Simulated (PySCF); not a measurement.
Ionisation energy of Pu(71+) by level of theory

Pu(71+) [Ar] 3d5 (6S) → Pu(72+) [Ar] 3d4 (5D), as a difference of total energies. Computed with PySCF 2.14 in an even-tempered Gaussian basis (17 s from 23 bohr⁻², ratio 2.5; 13 p from 30 bohr⁻², ratio 2.5; 7 d from 30 bohr⁻², ratio 2.5; 4 f from 110 bohr⁻², ratio 2.7; 3 g from 170 bohr⁻², ratio 2.7), with scalar relativity by spin-free X2C-1e. Correlated levels: outer shells: [Ne] frozen; virtual orbitals above 40 to 60 times the deepest correlated orbital energy dropped. The calculations carry no spin-orbit coupling.

```json
{"method": "UHF", "ionisation energy (eV)": "8844.0"}
{"method": "LDA", "ionisation energy (eV)": "8837.0"}
{"method": "PBE", "ionisation energy (eV)": "8836.7"}
{"method": "PBE0", "ionisation energy (eV)": "8839.0"}
{"method": "r2SCAN", "ionisation energy (eV)": "8840.2"}
{"method": "BP86", "ionisation energy (eV)": "8836.9"}
{"method": "B3LYP", "ionisation energy (eV)": "8838.7"}
{"method": "MP2 (outer shells)", "ionisation energy (eV)": "8844.3"}
{"method": "SCS-MP2 (outer shells)", "ionisation energy (eV)": "8843.7"}
```

Spin-orbit coupling is strong in these open shells (close to jj coupling). The scalar numbers leave it out and a first-order estimate fails, so it can dominate the gap to the real levels.

Breit and QED terms and the two-electron picture change are absent.

For comparison: 8710 ± 60 eV (theoretical estimate listed by NIST; NIST Atomic Spectra Database, ionization energies).
